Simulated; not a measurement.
Consider the redistribution: `BB(C)[SiH2]F` + `COC[SiH2]F` → `BB(C)OC` + `F[SiH2]C[SiH2]F`.

Gas-phase electronic energies from the program, PBE0-D4/def2-TZVP geometries. CCSD(T)/CBS is the MP2 limit (def2-TZVPP, def2-QZVPP) plus CCSD(T) − MP2 in def2-TZVPP, frozen cores. Each species was taken in one conformer, which may not be the lowest.

`BB(C)[SiH2]F`:

Cartesian coordinates in Å:
```
B -0.700 0.369 1.688
B -0.274 -0.149 0.217
C -0.670 -1.407 -0.625
Si 1.094 1.055 -0.671
F 1.623 2.264 0.248
H -0.091 0.060 2.676
H -1.565 1.188 1.840
H -1.688 -1.760 -0.446
H -0.494 -1.338 -1.701
H -0.004 -2.202 -0.254
H 2.287 0.261 -1.080
H 0.484 1.659 -1.890
```

`COC[SiH2]F`:

Cartesian coordinates in Å:
```
C -0.530 0.365 -1.667
O -1.179 0.217 -0.433
C -0.498 -0.653 0.448
Si 0.906 0.157 1.408
F 0.293 1.232 2.424
H 0.481 0.780 -1.558
H -0.454 -0.596 -2.195
H -1.128 1.053 -2.266
H -0.131 -1.549 -0.079
H -1.236 -1.008 1.177
H 1.862 0.878 0.532
H 1.614 -0.876 2.208
```

`BB(C)OC`:

```xyz
13

B    -0.706    0.460   -1.376
B     0.378    0.109   -0.134
C     1.920    0.328   -0.375
O     0.020   -0.374    1.083
C    -1.324   -0.650    1.402
H    -0.964   -0.322   -2.249
H    -1.208    1.545   -1.497
H     2.311   -0.507   -0.969
H     2.476    0.355    0.567
H     2.144    1.236   -0.943
H    -1.447   -1.723    1.569
H    -1.591   -0.120    2.319
H    -2.008   -0.338    0.604
```

`F[SiH2]C[SiH2]F`:

Cartesian coordinates in Å:
```
F 1.090 1.192 -2.429
Si 1.150 0.592 -0.945
C -0.559 0.082 -0.431
Si -0.736 -0.653 1.264
F -2.275 -1.020 1.515
H 1.683 1.654 -0.057
H 2.072 -0.569 -0.972
H -0.930 -0.649 -1.159
H -1.209 0.963 -0.490
H -0.332 0.314 2.313
H 0.047 -1.906 1.390
```

| species | MP2/CBS(def2) energy (Eh) |
| --- | --- |
| `BB(C)[SiH2]F` | -480.65479 |
| `COC[SiH2]F` | -544.32021 |
| `BB(C)OC` | -205.60245 |
| `F[SiH2]C[SiH2]F` | -819.47656 |

Problem. Work out ΔE.

Solution. ΔE = (-205.60245) + (-819.47656) − (-480.65479) − (-544.32021) = -0.10401 Eh = -2.83 eV. CCSD(T)/CBS gives -2.70 eV.

Largest T1 diagnostic among the species: 0.013.

From PBE to PBE0 (25 % exact exchange), in def2-TZVPP and without D4, ΔE moves by −0.13 eV.

Wall-clock times of runs on species here (11 to 13 atoms): PBE0-D4/def2-TZVPP single point (4 runs), 1.9 to 4.5 s each; MP2/def2-QZVPP single point (4 runs), 14 to 42 s each; PBE0-D4/def2-TZVP relaxation (4 runs), 13 to 86 s each; PBE0-D4/def2-TZVP vibrational analysis, 99 s; CCSD(T)/def2-TZVPP single point (4 runs), 91 s to 4.8 min each. They ran on 4 threads of various AMD EPYC, Arm Neoverse and Intel Xeon processors. The hosts were shared, and the program was a development build.
